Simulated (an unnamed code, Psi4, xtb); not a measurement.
Intermolecular potential of H6OSi2 ··· CO (SMILES [SiH3]O[SiH3] and [C-]#[O+]). Monomers: optimised at B3LYP-D3(BJ) (def2-TZVP), held rigid. Orientation: a higher rigid-body minimum at GFN2-xTB. Only R, the distance of the centres of mass, is varied, so the lowest point isn't the relaxed dimer.

Geometry at R = 5.01 Å (first 9 atoms: monomer A):
```
11

Si     1.5938    -0.3188     0.0849
O      0.0002     0.0047     0.0149
Si    -1.5937     0.3195    -0.0827
H      2.0227    -0.9809    -1.1680
H      2.3493     0.9429     0.2561
H      1.8683    -1.2143     1.2315
H     -2.3151    -0.4440     0.9606
H     -2.0985    -0.0765    -1.4171
H     -1.8270     1.7674     0.1198
C      5.5367    -1.1200     0.3003
O      4.4371    -0.8950     0.2249
```

wB97X-D/def2-TZVP, counterpoise-corrected (Psi4); GFN1-xTB (xtb); MP2/aug-cc-pVTZ = DF-MP2/aug-cc-pVTZ, frozen core, counterpoise-corrected (Psi4 1.11); CCSD/aug-cc-pVDZ = unnamed code with CCSD on RHF/aug-cc-pVDZ, frozen core, counterpoise-corrected; PBE0/def2-TZVP, counterpoise-corrected (Psi4).

Interaction energies in kJ/mol (negative: bound); R is the distance of the centres of mass, d the H6···O11 distance.

```json
[
 {"R / Å": "4.58", "d / Å": "2.42", "wB97X-D/def2-TZVP": "25.94", "GFN1-xTB": "-43.10", "MP2/aug-cc-pVTZ": "22.26", "CCSD/aug-cc-pVDZ": "29.59", "PBE0/def2-TZVP": "24.21"},
 {"R / Å": "4.84", "d / Å": "2.63", "wB97X-D/def2-TZVP": "7.63", "GFN1-xTB": "-35.26", "MP2/aug-cc-pVTZ": "4.60", "CCSD/aug-cc-pVDZ": "8.50", "PBE0/def2-TZVP": "7.51"},
 {"R / Å": "5.01", "d / Å": "2.78", "wB97X-D/def2-TZVP": "2.28", "GFN1-xTB": "-28.12", "MP2/aug-cc-pVTZ": "-0.28", "CCSD/aug-cc-pVDZ": "2.27", "PBE0/def2-TZVP": "2.62"},
 {"R / Å": "5.20", "d / Å": "2.94", "wB97X-D/def2-TZVP": "-0.50", "GFN1-xTB": "-20.47", "MP2/aug-cc-pVTZ": "-2.59", "CCSD/aug-cc-pVDZ": "-1.02", "PBE0/def2-TZVP": "-0.01"},
 {"R / Å": "5.42", "d / Å": "3.14", "wB97X-D/def2-TZVP": "-1.69", "GFN1-xTB": "-13.33", "MP2/aug-cc-pVTZ": "-3.24", "CCSD/aug-cc-pVDZ": "-2.35", "PBE0/def2-TZVP": "-1.15"},
 {"R / Å": "5.72", "d / Å": "3.41", "wB97X-D/def2-TZVP": "-1.98", "GFN1-xTB": "-6.99", "MP2/aug-cc-pVTZ": "-2.80", "CCSD/aug-cc-pVDZ": "-2.39", "PBE0/def2-TZVP": "-1.35"},
 {"R / Å": "5.97", "d / Å": "3.64", "wB97X-D/def2-TZVP": "-1.83", "GFN1-xTB": "-4.03", "MP2/aug-cc-pVTZ": "-2.19", "CCSD/aug-cc-pVDZ": "-1.97", "PBE0/def2-TZVP": "-1.13"},
 {"R / Å": "6.49", "d / Å": "4.12", "wB97X-D/def2-TZVP": "-1.21", "GFN1-xTB": "-1.41", "MP2/aug-cc-pVTZ": "-1.18", "CCSD/aug-cc-pVDZ": "-1.12", "PBE0/def2-TZVP": "-0.59"},
 {"R / Å": "7.25", "d / Å": "4.85", "wB97X-D/def2-TZVP": "-0.50", "GFN1-xTB": "-0.43", "MP2/aug-cc-pVTZ": "-0.48", "CCSD/aug-cc-pVDZ": "-0.47", "PBE0/def2-TZVP": "-0.19"},
 {"R / Å": "8.19", "d / Å": "5.75", "wB97X-D/def2-TZVP": "-0.19", "GFN1-xTB": "-0.15", "MP2/aug-cc-pVTZ": "-0.18", "CCSD/aug-cc-pVDZ": "-0.18", "PBE0/def2-TZVP": "-0.06"},
 {"R / Å": "9.52", "d / Å": "7.05", "wB97X-D/def2-TZVP": "-0.06", "GFN1-xTB": "-0.04", "MP2/aug-cc-pVTZ": "-0.06", "CCSD/aug-cc-pVDZ": "-0.06", "PBE0/def2-TZVP": "-0.02"}
]
```

Lowest grid point: wB97X-D/def2-TZVP -1.98 kJ/mol at R = 5.72 Å; GFN1-xTB -43.10 kJ/mol at R = 4.58 Å; MP2/aug-cc-pVTZ -3.24 kJ/mol at R = 5.42 Å; CCSD/aug-cc-pVDZ -2.39 kJ/mol at R = 5.72 Å; PBE0/def2-TZVP -1.35 kJ/mol at R = 5.72 Å.
